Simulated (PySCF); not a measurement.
The PySCF input:
```python
from pyscf import gto, scf, dft

mol = gto.M(
    atom='''
C     0.115006    0.052011   -0.053020
O     0.262587    1.216662   -0.495616
O    -1.208255   -0.243273    0.453609
H    -1.686173    0.584178    0.317914
C     0.980943   -0.979983    0.033437
H     0.680039   -1.927420    0.448958
H     1.995774   -0.876036   -0.313310
''',
    basis='def2-svpd',
    charge=-1,
    spin=0,
    verbose=4,
)

mf = dft.RKS(mol)
mf.xc = 'wb97x_v'
mf = mf.density_fit(auxbasis='def2-universal-jkfit')
mf.kernel()
```

Task: Estimate the number of basis functions that DF-WB97X-V/def2-SVPD (PySCF) returns for this input.

Result: 110

Task: Predict the Mulliken (on the basis functions themselves) charges in atom order from DF-WB97X-V/def2-SVPD.

Result: C1 0.56, O2 -0.75, O3 -0.49, H4 0.10, C5 -0.10, H6 -0.22, H7 -0.11

Task: What is the computed total energy (DF-WB97X-V/def2-SVPD)?

Result: -228.2557 Eh

Task: Roughly what does it cost on one core?

Result: about 3 core-minutes (a rough figure).
